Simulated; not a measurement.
Molecule: CH$_{9}$N$_{3}$Si (charge 0, singlet). SMILES: N[Si](C)(N)N
Geometry from a B3LYP-D3(BJ)/def2-TZVP optimisation:
```
Si
N 1 1.7176
H 2 1.0066 1 120.67
H 2 1.0066 3 112.24 1 152.03
N 1 1.7259 2 103.38 3 -168.78
H 5 1.0076 1 120.49 2 -160.88
H 5 1.0082 6 111.05 1 148.96
N 1 1.7259 2 103.38 3 -41.54
H 8 1.0076 1 120.49 2 160.88
H 8 1.0082 9 111.05 1 -148.96
C 1 1.8724 2 119.13 3 74.84
H 11 1.0915 1 110.83 2 -60.03
H 11 1.0915 12 108.13 1 -121.66
H 11 1.0940 12 107.59 13 -115.93
```

CCSD(T) with the program in growing basis sets, 32 correlated electrons. Valence correlation only, unless marked. Open shells are spin-unrestricted. No spin-orbit coupling. No relativistic terms. Costs are ratios of core time to the smallest set, on shared machines of one kind, and rough; they hold the program's checks for lower states.

| basis | functions | cost over smallest | E(corr) (Eh) | electronic atomisation energy (kcal/mol) |
|---|---|---|---|---|
| cc-pV(D+d)Z | 124 | 1× | -0.8354 | 1094.8 |
| cc-pV(T+d)Z | 285 | 10× | ? | ? |

Task: What does the step to cc-pV(T+d)Z buy, and how does its cost grow by formal scaling?

Result: Formally CCSD grows as o²v⁴ and (T) as o³v⁴; with o = 16 and v going from 99 to 260 both grow 48-fold in the last step, while integrals and the mean field grow more slowly. That step adds 195.1 mEh of correlation energy and 88.4 kcal/mol to the atomisation energy. Row: E(corr) (Eh) -1.0305, electronic atomisation energy (kcal/mol) 1183.2.
